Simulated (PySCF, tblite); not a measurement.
Isomers of C2H5F3OSi. Level: GFN2-xTB in tblite, geometry and Hessian alike; calculated harmonic values, unscaled, isolated species. Errors from tens to a few hundred cm⁻¹ against measured bands are possible. Modes of hydrogen on silicon can be 10 to 20 % off. One conformer each.

Electronic energies: PBE0/pcSseg-1 single points on the GFN2-xTB geometries (PySCF, gas phase).

```tsv
SMILES	electronic energy, lowest = 0 (kcal/mol)
FC(F)O[C@@H](F)[SiH3]	49.3
O[SiH2]CC(F)(F)F	0.0
FC(F)(F)OC[SiH3]	38.1
FC(F)(F)CO[SiH3]	22.5
```

**Question.** How do GFN2-xTB zero-point energies change the relative energies?

**Answer.** 
```csv
SMILES,ZPE (kcal/mol),of it from modes above 1550 cm⁻¹,electronic (kcal/mol),"with ZPE, lowest = 0 (kcal/mol)",lowest mode (cm⁻¹),rings
O[SiH2]CC(F)(F)F,44.4,20.5,0.0,0.0,38,0
FC(F)(F)CO[SiH3],43.2,18.2,22.5,21.3,24,0
FC(F)(F)OC[SiH3],42.8,18.3,38.1,36.5,40,0
FC(F)O[C@@H](F)[SiH3],42.9,18.2,49.3,47.9,50,0
```

The zero-point energies span 1.6 kcal/mol, from `FC(F)(F)OC[SiH3]` to `O[SiH2]CC(F)(F)F`. The order is unchanged.

**Question.** And how do the electronic energies of GFN2-xTB itself compare?

**Answer.** `O[SiH2]CC(F)(F)F` 0.0; `FC(F)(F)CO[SiH3]` 7.2; `FC(F)(F)OC[SiH3]` 32.8; `FC(F)O[C@@H](F)[SiH3]` 40.5 kcal/mol, lowest = 0. Against the energies above, taken from the same isomer `O[SiH2]CC(F)(F)F`, the largest difference is 15.3 kcal/mol.

**Question.** What do entropy and thermal enthalpy add at 298.15 K and 1 bar (rigid rotor, harmonic oscillator, one conformer each)?

**Answer.** 
| SMILES | point group | symmetry number | S (cal/(mol K)) | H − H(0) (kcal/mol) | ZPE + H − H(0) − TS (kcal/mol) |
| --- | --- | --- | --- | --- | --- |
| O[SiH2]CC(F)(F)F | C1 | 1 | 91.2 | 5.97 | 23.1 |
| FC(F)(F)OC[SiH3] | Cs | 1 | 92.5 | 5.99 | 21.2 |
| FC(F)O[C@@H](F)[SiH3] | C1 | 1 | 93.8 | 6.10 | 21.1 |

Not tabulated: `FC(F)(F)CO[SiH3]` (lowest mode only 24 cm⁻¹).

Wall-clock times with 12 atoms in the input: PBE0/pcSseg-1 NMR shielding in PySCF (4 runs), 30 to 38 s each. They ran on one thread of Arm Neoverse N1. The times give a sense of scale. The hosts were shared with other jobs, which can slow a run.
